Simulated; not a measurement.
All-electron atom: Ag2+ in [Kr] 4d9.

Method: Dirac Kohn-Sham, PBEsol, spin-unpolarised, spherical densities, point nucleus; open shells fill j = l - 1/2 first; computed with a radial shooting solver on a logarithmic mesh with Libxc functionals.

Energy parts (eV):
| part | energy |
|---|---|
| total | -144590.959 |
| kinetic | 151312.877 |
| electron-nucleus | -349737.733 |
| Hartree | 57812.756 |
| exchange-correlation | -3978.859 |

Orbitals (lengths in bohr, moments of r in powers of bohr):
orbital  occ.  eigenvalue (eV)      <r^4>  <1/r>      <r>
1s1/2       2        -25324.14  4.457e-06  49.42  0.03112
2s1/2       2        -3747.248  0.0007912  11.38   0.1346
2p1/2       2        -3484.400  0.0005152  11.37   0.1141
2p3/2       4        -3309.223  0.0005939  10.68   0.1192
3s1/2       2        -705.2862    0.03711  3.981   0.3685
3p1/2       2        -600.7358    0.03675  3.887   0.3602
3p3/2       4        -569.8176    0.04117  3.720   0.3711
3d3/2       4        -384.5783    0.03731  3.557   0.3438
3d5/2       6        -378.3495    0.03868  3.514   0.3473
4s1/2       2        -117.3996      1.325  1.525   0.9098
4p1/2       2         -84.3958      1.863  1.404   0.9746
4p3/2       4         -79.2414      2.114  1.351    1.005
4d3/2       4         -29.2331      7.786  1.032    1.300
4d5/2       5         -28.6144      8.209  1.018    1.316

The highest occupied level is 4d5/2 at -28.614 eV. For comparison, the ionisation energy in NIST's Atomic Spectra Database is 34.8 eV (semi-empirical). In exact Kohn-Sham theory the highest level is minus the ionisation energy, but local and semilocal functionals leave it too shallow, through self-interaction and a potential that decays too fast; potentials with the right tail come closer.

Beside tabulated values, note that spin-unpolarised runs miss the spin-polarisation part of the exchange energy of open shells.

Time and hardware: the run behind this took 0.11 s of wall time on one thread (processor not recorded).
